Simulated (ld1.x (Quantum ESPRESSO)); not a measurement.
## Pseudopotential generation for radium (Ra): TM, PBE, fully relativistic.

```json
{"Element": "radium", "Generator": "ld1.x (Quantum ESPRESSO) 7.5", "Type": "norm-conserving Troullier–Martins (Kleinman–Bylander form)", "Functional": "PBE", "Relativity": "fully relativistic", "Frozen core": "[Rn]", "Valence charge": "2", "Reference configuration": "6d0 7s1 7p0 (charge +1)", "Partial waves": "7s (bound): rc 3.65 bohr; 7p (bound, empty): rc 3.80 bohr; 6d (bound, empty): rc 3.55 bohr", "Local potential": "all-electron potential smoothed inside 3.20 bohr (lloc = -1)", "Core correction": "a·sin(br)/r model core inside 3.78 bohr"}
```

Open shells are filled in proportion to 2j + 1 (rel_dist='average').

All-electron outer shells of the reference configuration (PBE, scalar-relativistic, ld1.x):

| shell | level (eV) | outermost node (bohr) | outermost maximum (bohr) |
| --- | --- | --- | --- |
| 6p | -22.20 | 0.98 | 1.84 |
| 7s | -7.71 | 1.98 | 3.80 |
| 6d | -6.12 | 1.22 | 2.82 |
| 7p | -4.66 | 2.51 | 5.07 |

Results:

| Quantity | Value |
| --- | --- |
| Cutoffs needed | 6 Ry and 6 Ry (the cutoffs (Ry, on a coarse ladder) from which the occupation-weighted sum of valence levels, in a spherical-Bessel basis at the reference potential, stays within 10 and 1 mRy of its value at 400 Ry) The cutoffs count occupied waves only; the empty 7p level needs 10 Ry at the loose tolerance. |
| Ghost test | ghost states, extra bound levels that the all-electron valence spectrum of the same l lacks: s at -22.1 eV, p3/2 at -6.5 eV, p1/2 at -4.1 eV; a true bound ghost makes a file unfit for plane-wave use (spherical-Bessel basis up to 400 Ry, 20 bohr box) |
| Configuration tests | 1 of 7 tests not solved or not reliable; not counted: 6d0 7s1 7p1 (pseudo-atom not self-consistent, printed error +2.7 eV) |

Generation and tests took about 4.7 s on one core of a shared server CPU.
